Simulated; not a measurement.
Reactions of C₂H₉BOSi (`BOC(C)[SiH3]`).

Isolated molecules relaxed with PBE0-D4/def2-TZVP; ΔE leaves out vibrations. CBS: MP2 limit from def2 TZ/QZ plus the TZ coupled-cluster correction, frozen cores. This one scheme is used for every species. DFT in def2-TZVPP. B3LYP here is the variant with VWN-RPA as its local correlation; programs differ in this. def2 core potentials past Kr. For Ga, Ge, Hf, Te outer-core shells are correlated without core-valence functions, which leaves a few kJ/mol of doubt a bond. Scalar relativity is left out up to krypton. One conformer a species, not always the lowest.

```json
{"reaction": "`BOC(C)[SiH3]` + `BC(C)C` → `BCC(B)C` + `CC(O)[SiH3]`", "B2PLYP (kcal/mol)": "34.4", "ωB97M-V (kcal/mol)": "30.6", "B3LYP-D4 (kcal/mol)": "35.2", "r2SCAN-D4 (kcal/mol)": "29.2", "CCSD(T)/CBS(def2) (kcal/mol)": "31.1"}
{"reaction": "`BOC(C)[SiH3]` + `C=C[SiH2]O[SiH3]` → `C=C[SiH](C)O[SiH3]` + `BOC[SiH3]`", "B2PLYP (kcal/mol)": "-9.8", "ωB97M-V (kcal/mol)": "-10.1", "B3LYP-D4 (kcal/mol)": "-9.9", "r2SCAN-D4 (kcal/mol)": "-10.4", "CCSD(T)/CBS(def2) (kcal/mol)": "-9.6"}
{"reaction": "`BOC(C)[SiH3]` + `C[CH2][AlH][TeH]` → `[SiH3][CH2][AlH][TeH]` + `BOC(C)C`", "B2PLYP (kcal/mol)": "-14.7", "ωB97M-V (kcal/mol)": "-15.0", "B3LYP-D4 (kcal/mol)": "-13.9", "r2SCAN-D4 (kcal/mol)": "-15.5", "CCSD(T)/CBS(def2) (kcal/mol)": "-15.4"}
{"reaction": "`BOC(C)[SiH3]` + `O[CH2][GeH3]` → `B[CH](O)[GeH3]` + `CC(O)[SiH3]`", "B2PLYP (kcal/mol)": "31.7", "ωB97M-V (kcal/mol)": "29.8", "B3LYP-D4 (kcal/mol)": "31.0", "r2SCAN-D4 (kcal/mol)": "27.6", "CCSD(T)/CBS(def2) (kcal/mol)": "30.5"}
{"reaction": "`BOC(C)[SiH3]` + `OCO` → `BOCO` + `CC(O)[SiH3]`", "B2PLYP (kcal/mol)": "2.8", "ωB97M-V (kcal/mol)": "2.7", "B3LYP-D4 (kcal/mol)": "3.1", "r2SCAN-D4 (kcal/mol)": "3.0", "CCSD(T)/CBS(def2) (kcal/mol)": "2.9"}
{"reaction": "`BOC(C)[SiH3]` + `C[O][Hf]([Cl])([Cl])[Cl]` → `[SiH3][O][Hf]([Cl])([Cl])[Cl]` + `BOC(C)C`", "B2PLYP (kcal/mol)": "-44.9", "ωB97M-V (kcal/mol)": "-44.4", "B3LYP-D4 (kcal/mol)": "-43.2", "r2SCAN-D4 (kcal/mol)": "-44.2", "CCSD(T)/CBS(def2) (kcal/mol)": "-45.7"}
{"reaction": "`BOC(C)[SiH3]` + `N[SiH2][SiH2]F` → `N[SiH2][SiH2][SiH3]` + `BOC(C)F`", "B2PLYP (kcal/mol)": "31.7", "ωB97M-V (kcal/mol)": "31.1", "B3LYP-D4 (kcal/mol)": "30.8", "r2SCAN-D4 (kcal/mol)": "28.2", "CCSD(T)/CBS(def2) (kcal/mol)": "32.0"}
{"reaction": "`BOC(C)[SiH3]` + `CBNC` → `BN(C)BC` + `CC(O)[SiH3]`", "B2PLYP (kcal/mol)": "13.1", "ωB97M-V (kcal/mol)": "12.0", "B3LYP-D4 (kcal/mol)": "13.3", "r2SCAN-D4 (kcal/mol)": "12.8", "CCSD(T)/CBS(def2) (kcal/mol)": "11.5"}
{"reaction": "`BOC(C)[SiH3]` + `N[SiH](N)Cl` → `N[Si](N)([SiH3])Cl` + `BOCC`", "B2PLYP (kcal/mol)": "-3.5", "ωB97M-V (kcal/mol)": "-2.7", "B3LYP-D4 (kcal/mol)": "-4.5", "r2SCAN-D4 (kcal/mol)": "-5.0", "CCSD(T)/CBS(def2) (kcal/mol)": "-3.6"}
{"reaction": "`BOC(C)[SiH3]` + `[NH2][GaH][SiH3]` → `[SiH3][NH][GaH][SiH3]` + `BOCC`", "B2PLYP (kcal/mol)": "-18.9", "ωB97M-V (kcal/mol)": "-17.7", "B3LYP-D4 (kcal/mol)": "-18.0", "r2SCAN-D4 (kcal/mol)": "-17.7", "CCSD(T)/CBS(def2) (kcal/mol)": "-18.2"}
```

Largest T1 diagnostic: 0.015, for `[NH2][GaH][SiH3]`.

Wall times of runs on species here (7 to 16 atoms): PBE0-D4/def2-TZVPP single point (26 runs), 1 to 13 s each on 2 to 4 threads, plus one NVIDIA H100 GPU for 2 of the runs; B3LYP-D4/def2-TZVPP single point (26 runs), 1.3 to 19 s each on 2 to 4 threads, plus one NVIDIA H100 GPU for 2 of the runs; B97M-V/def2-TZVPP single point (17 runs), 3.7 to 28 s each on 2 to 4 threads, plus one NVIDIA H100 GPU for 2 of the runs; wB97M-V/def2-TZVPP single point (26 runs), 3.4 to 46 s each on 2 to 4 threads, plus one NVIDIA H100 GPU for 2 of the runs; CCSD(T)/def2-TZVPP single point (26 runs), 6.5 s to 7.7 min each on 2 to 4 threads, plus one NVIDIA H100 GPU for 3 of the runs; PBE0-D4/def2-TZVP vibrational analysis (16 runs), 52 s to 7.6 min each on 2 to 4 threads, plus one NVIDIA H100 GPU for 2 of the runs. They ran on various AMD EPYC, Arm Neoverse and Intel Xeon processors (where recorded). Some hosts and some GPUs were shared, so the times are rough. The program was a development build.
